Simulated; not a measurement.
`B[CH]([GeH3])Br` + `[GeH3][SeH]` → `[GeH3][Se][GeH3]` + `BCBr` at 600 K and 1 bar (ligand exchange at a Ge–C bond).

Isolated molecules relaxed with PBE0-D4/def2-TZVP; ΔE leaves out vibrations. CCSD(T)/CBS is the MP2 limit (def2-TZVPP, def2-QZVPP) plus CCSD(T) − MP2 in def2-TZVPP, frozen cores. For Br, Ge, Se outer-core shells are correlated without core-valence functions, which leaves a few kJ/mol of doubt a bond. Scalar relativity is left out up to krypton. Close contacts that the SMILES don't draw, and that count in the energies: Br···B 2.32 Å in `BCBr`.

```tsv
species	CCSD(T)/CBS energy (Eh)	H − E (kJ/mol)	S (J/(mol·K))
`B[CH]([GeH3])Br`	-4715.86065	222.5	447.6
`[GeH3][SeH]`	-4479.23116	121.4	357.3
`[GeH3][Se][GeH3]`	-6556.56757	186.1	460.6
`BCBr`	-2638.55349	166.1	338.1
```

H − E and S are ideal-gas, rigid-rotor, harmonic terms from PBE0-D4/def2-TZVP, for one conformer and one mirror image of each species. 1 Eh = 2625.50 kJ/mol, R = 8.31446 J/(mol·K).

**Question.** By hand: ΔE, ΔH, ΔS and ΔG.

**Answer.** ΔE = (-6556.56757) + (-2638.55349) − (-4715.86065) − (-4479.23116) = -0.02925 Eh = -76.8 kJ/mol. Δ(H − E) = 186.1 + 166.1 − 222.5 − 121.4 = 8.3, so ΔH = -68.5 kJ/mol. ΔS = 460.6 + 338.1 − 447.6 − 357.3 = -6.2 J/(mol·K). ΔG = -68.5 − 600 × (-6.2)/1000 = -64.8 kJ/mol.

**Question.** By hand: the equilibrium constant, and the temperature at which ΔG would vanish if ΔH and ΔS stayed fixed.

**Answer.** log₁₀ K = −ΔG/(RT ln 10) = 5.6. ΔG = 0 at ΔH/ΔS = 11048 K, far beyond where these terms or the molecules hold.

The number of gas molecules stays the same, so ΔS is small and ΔH decides. A doubt of 5 kJ/mol in ΔE shifts log₁₀ K by 0.4 here. Other conformers and mirror images would add mixing entropy, several J/(mol·K) or more a flexible species. Modes under 60 cm⁻¹, often nearly free rotors, make the harmonic entropy too high. These are equilibria of isolated gas molecules and say nothing of rates. Largest T1 diagnostic: 0.011 (customary marks: 0.02 for closed shells, 0.045 for open ones).

Wall-clock times of runs on species here (6 to 10 atoms): PBE0-D4/def2-TZVPP single point (4 runs), 1 to 3.9 s each; PBE0-D4/def2-TZVP relaxation (4 runs), 7.5 to 45 s each; MP2/def2-QZVPP single point (4 runs), 6.5 to 29 s each; PBE0-D4/def2-TZVP vibrational analysis (4 runs), 34 s to 3.2 min each; CCSD(T)/def2-TZVPP single point (4 runs), 14 s to 4.2 min each. They ran on 2 to 4 threads of various AMD EPYC and Arm Neoverse processors. The hosts were shared, and the program was a development build.
